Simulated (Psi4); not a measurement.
The aim was a calculation of Cl$_{4}$Nb (SMILES [Cl][Nb+]([Cl])([Cl])[Cl]), charge +1, singlet, geometry from GFN2-xTB (such geometries of metal compounds can be far from the true shape) (the multiplicity is a formal guess) (all electrons, no relativity) with HF/3-21G (Psi4).

Psi4 was given this input:
```
memory 2 GB

molecule mol {
1 1
Nb
Cl 1 2.159169
Cl 1 2.159169 2 109.471221
Cl 1 2.159169 2 109.471221 3 120.000000
Cl 1 2.159169 4 109.471221 2 -120.000000
}

set {
  basis 3-21g
  reference rhf
  scf_type dff
}

energy('scf')
print_variables()
```

Output, abridged:

```
Traceback (most recent call last):
  File "psi4", line 375, in <module>
  File "<string>", line 26, in <module>

RuntimeError:
Fatal Error: DFF is not a valid choice
The most recent 5 function calls were:

psi::PsiException::PsiException(std::__cxx11::basic_string<char, std::char_traits<char>, std::allocator<char> >, char const*, int)
psi::Data::assign(std::__cxx11::basic_string<char, std::char_traits<char>, std::allocator<char> >)
psi::Options::set_global_str(std::__cxx11::basic_string<char, std::char_traits<char>, std::allocator<char> > const&, std::__cxx11::basic_string<char, std::char_traits<char>, std::allocator<char> > const&)

Printing out the relevant lines from the Psithon --> Python processed input file:
    Cl 1 2.159169 4 109.471221 2 -120.000000
    ""","mol")
    core.IO.set_default_namespace("mol")
    core.set_global_option("BASIS", "3-21g")
    core.set_global_option("REFERENCE", "rhf")
--> core.set_global_option("SCF_TYPE", "dff")
    energy('scf')
    print_variables()

!----------------------------------------------------------------------------------!
!                                                                                  !
! Fatal Error: DFF is not a valid choice                                           !
! The most recent 5 function calls were:                                           !
! psi::PsiException::PsiException(std::__cxx11::basic_string<char,                 !
!     std::char_traits<char>, std::allocator<char> >, char const*, int)            !
! psi::Data::assign(std::__cxx11::basic_string<char, std::char_traits<char>,       !
!     std::allocator<char> >)                                                      !
! psi::Options::set_global_str(std::__cxx11::basic_string<char,                    !
!     std::char_traits<char>, std::allocator<char> > const&,                       !
!     std::__cxx11::basic_string<char, std::char_traits<char>,                     !
!     std::allocator<char> > const&)                                               !
!                                                                                  !
!----------------------------------------------------------------------------------!
```

Question: Find the mistake and give the fix.

Answer: scf_type has a value that isn't offered. The program stops before any SCF cycle: `Fatal Error: DFF is not a valid choice`. Valid values include df, pk, direct and cd. Mend: pk, which needs no fitting set; df, the default, would use a fitting set unsuited to all-electron Nb.
```diff
   reference rhf
-  scf_type dff
+  scf_type pk
 }
```
The mended run converges to -5564.81386 Eh.
